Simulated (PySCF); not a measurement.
## MSi for M along the halogens

HF with double-zeta basis sets in PySCF, for the lowest determinant that a PBE0 search found; no spin–orbit coupling. De refers to high-spin ground-configuration atoms. A positive dipole means M(−)Si(+).

| M | basis | reference | state (unpaired electrons) | Re (Å) | ωe (cm⁻¹) | De (eV) | μ (D) |
| --- | --- | --- | --- | --- | --- | --- | --- |
| Cl | def2-SVPD | UHF | doublet (π ↑) | 2.114 | 512 | 2.98 | 1.40 |
| Br | pcseg-1 | UHF | doublet (π ↑) | 2.274 | 408 | 2.47 | 1.61 |
| I | x2c-SVPall | UHF | doublet (π ↑) | 2.483 | 353 | 1.94 | 1.34 |
| At | cc-pV(D+d)Z/cc-pVDZ-PP | UHF | doublet (π ↑) | 2.588 | 319 | 1.63 | 1.35 |

The shortest bond is that of SiCl (2.114 Å), the longest that of SiAt (2.588 Å). SiCl is bound most strongly (2.98 eV) and SiAt least (1.63 eV).

The rows differ in basis set, which adds steps of its own.

Down a group the atoms grow and get heavier, so bonds lengthen and wavenumbers fall; this series shows no clear exception.

These are scalar-relativistic numbers at best; spin–orbit coupling would shift them, the dissociation energy most. Hartree–Fock leaves out correlation, which carries a large part of most bond energies and some tenths to 1 eV of ionisation energies. States were picked by a PBE0 search and need not be the measured ground states.
